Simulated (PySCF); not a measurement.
Someone meant to run PySCF with PBE0/6-31G*, TDA on C2H3S (SMILES [CH]1CS1), doublet, geometry from GFN2-xTB.

PySCF was given this input:
```python
from pyscf import gto, scf, dft, tdscf

mol = gto.Mole()
mol.atom = '''
    C     0.052941   -0.723578   -0.775682
    S    -0.048996   -0.074574    0.808611
    C    -0.035316    0.729533   -0.834819
    H     0.835951   -1.371669   -1.116288
    H     0.827210    1.351631   -1.060041
    H    -0.984976    1.177494   -1.098431
'''
mol.basis = '6-31g*'
mol.charge = 0
mol.spin = 1
mol.verbose = 3
mol.build()

mf = dft.UKS(mol)
mf.xc = 'pbe0'
mf.kernel()
td = mf.TDA()
td.nstates = 5
td.max_cycle = 1
td.kernel()
td.analyze()
```

It wrote (shortened):

```
converged SCF energy = -475.859316675626  <S^2> = 0.75495028  2S+1 = 2.0049442
TD-SCF states [0, 1, 2, 3, 4] not converged.
Excitation energies (eV)
[3.99672731 4.53100193 5.54580446 5.68027299 6.15508095]

** Excitation energies and oscillator strengths **
Excited State   1:      3.99673 eV    310.21 nm  f=0.0039
Excited State   2:      4.53100 eV    273.64 nm  f=0.0858
Excited State   3:      5.54580 eV    223.56 nm  f=0.0032
Excited State   4:      5.68027 eV    218.27 nm  f=0.0048
Excited State   5:      6.15508 eV    201.43 nm  f=0.1671
```

**Question.** Diagnose this run.

**Answer.** td.max_cycle is too small. The run doesn't converge: `TD-SCF states [0, 1, 2, 3, 4] not converged.`. Mend: leave the default.
```diff
 td.nstates = 5
-td.max_cycle = 1
 td.kernel()
```
The mended run converges the five excitation energies to 3.87, 4.11, 5.35, 5.50 and 5.69 eV, each below its unconverged value. The ground-state SCF energy, -475.85932 Eh, was already converged and is unchanged.
